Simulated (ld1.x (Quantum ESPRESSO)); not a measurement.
## PBEsol TM dataset for silver (Ag), scalar-relativistic all-electron reference.

ld1.x (Quantum ESPRESSO) 7.5 input, shortened:

```
&input
   title='Ag', zed=47., rel=1, dft='PBESOL', iswitch=3,
   config='[Kr] 4d10 5s0 5p1'
 /
 &inputp
   pseudotype=2, tm=.true., lloc=-1, rcloc=1.25,
   nlcc=.true.
 /
3
4S  1  0   2.00   0.00  0.85  0.85  0.0
4P  2  1   6.00   0.00  1.35  1.35  0.0
4D  3  2  10.00   0.00  1.50  1.50  0.0
 &test
   configts(1)='4s2 4p6 4d10 5s0 5p1'
 /
```

Occupied shells without a wave of their own: 5p. They enter only through the test configuration that unscreens the potential, and ld1.x also counts them in the model core charge.

All-electron outer shells of the reference configuration (PBEsol, scalar-relativistic, ld1.x):

```
shell  level (eV)  outermost node (bohr)  outermost maximum (bohr)
   3p     -559.18                   0.15                      0.32
   3d     -360.45                      –                      0.27
   4s      -97.00                   0.44                      0.82
   4p      -60.57                   0.44                      0.87
   4d       -9.45                   0.43                      1.04
   5s       -5.78                   1.11                      2.43
   5p       -1.68                   1.25                      3.53
```

**Question.** Does the generator finish with these settings?

**Answer.** Yes, a potential is produced.

**Question.** Estimate the cutoffs (Ry, on a coarse ladder) from which the occupation-weighted sum of valence levels, in a spherical-Bessel basis at the reference potential, stays within 10 and 1 mRy of its value at 400 Ry.

**Answer.** 140 Ry and 260 Ry.

**Question.** What does a ghost test show?

**Answer.** No extra level below or beside the all-electron valence levels (s, p, d, f tested).

**Question.** Which valence shell sets the plane-wave cutoff?

**Answer.** 4s: its level needs 260 Ry to come within 1 mRy, against 80 Ry for 4p.

**Question.** Tests: 4s2 4p6 4d10 5s1 5p0; 4s2 4p6 4d10 5s0 5p0; 4s2 4p6 4d9 5s0 5p0; 4s2 4p6 4d9 5s1 5p1; 4s2 4p6 4d10 5s0.5 5p0; 4s2 4p5 4d10 5s1 5p0; 4s1 4p6 4d10 5s1 5p0. Which has the largest error in its energy relative to the reference configuration, and how large is it?

**Answer.** 4s2 4p6 4d9 5s0 5p0, with -322 meV (all-electron minus pseudo) on +25.93 eV.

ld1.x takes every shell without a wave as core, so the model core holds the 5p electrons as well and exchange and correlation see them twice. This cancels in the reference configuration, but the file is broken for other ones, and its errors say nothing about a proper core correction.

Cost: the run behind this took 3.3 s of wall time on one thread (processor not recorded).
